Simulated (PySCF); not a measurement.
Does the structure fit the spectrum?

A compound C5H12P2 gives the data below (simulated from a calculation) and was assigned the structure `CP1CCPCC1`.

13C{1H} NMR (computed): δ 212.2 (CH), 37.3 (CH2), 25.8 (CH3), 19.3 (CH3, 2C).

1H NMR (300 MHz, computed): δ 9.71 (m, 1H), 2.43 (m, 3H), 1.83 (m, 2H), 1.08 (m, 6H).

Computational details: GFN2-xTB geometry, PBE0/pcSseg-1 with gauge-including orbitals, in PySCF 2.14.0 with density-fitted response routines (in vacuum, fast rotation and ring inversion assumed for equivalent nuclei, non-relativistic, one computed conformer).

δ = σ(ref) − σ, references computed at the same level: 1H (31.72 ppm), 13C (186.93 ppm) against TMS.

**Question.** Compare with the shifts computed for the proposed structure, pairing carbons in order of shift.

**Answer.** Numbering as in the mapped SMILES `[CH3:1][P:2]1[CH2:3][CH2:4][PH:5][CH2:6][CH2:7]1`. Each H is labelled by its parent atom.

```
atom  computed for proposal  given list  difference
  C3                   33.1       212.2      -179.1
  C7                   33.1        37.3        -4.2
  C4                   21.5        25.8        -4.3
  C6                   21.5        19.3        +2.2
  C1                   17.7        19.3        -1.6
```

The rms difference is 80.2 ppm and the largest -179.1 ppm at C3 (sp3 CH2 bonded to P). The proposal also would give 3 carbon signals, not 4. The carbon types in order of shift don't match either: CH2, CH2, CH2, CH2, CH3 for the proposal against CH, CH2, CH3, CH3, CH3 in the data. The proposal doesn't fit.

**Question.** Which isomer fits?

**Answer.** SMILES C/C=P/CP(C)C.

δC 212.2: carbon double-bonded to a heavier main-group atom. δC 25.8: methyl carbon; aliphatic region, no heteroatom directly attached. δH 9.71: hydrogen on a carbon double-bonded to a heavier main-group atom. δH 1.83: hydrogen on an sp3 CH2 bonded to 2 P.

The shifts were computed for this structure.

Splittings by 31P in the carbon and heteronuclear signals aren't shown, as no couplings were computed. Shifts are as computed. Against solution values, carbons near 30 ppm lie about +3 ppm off and those near 130 ppm about +5 ppm. Of 1211 compounds with measured shifts, 218 miss one by over three times the rms of a fit or turn the order of signals round; such compounds aren't used in these exercises. No couplings were computed; multiplicities are counted from neighbouring protons, with m where these are inequivalent, close in shift, in a saturated or five-membered ring or joined by F or P, and br s for small geminal =CH2 splittings.

Cost: of two timed runs behind this (PBE0/pcSseg-1 NMR shielding; inputs of 19 atoms), the shorter took 68 s of wall time and the longer 1.8 min, on one thread of Arm Neoverse N1 (where recorded). Some hosts were shared with other jobs, which can slow a run.
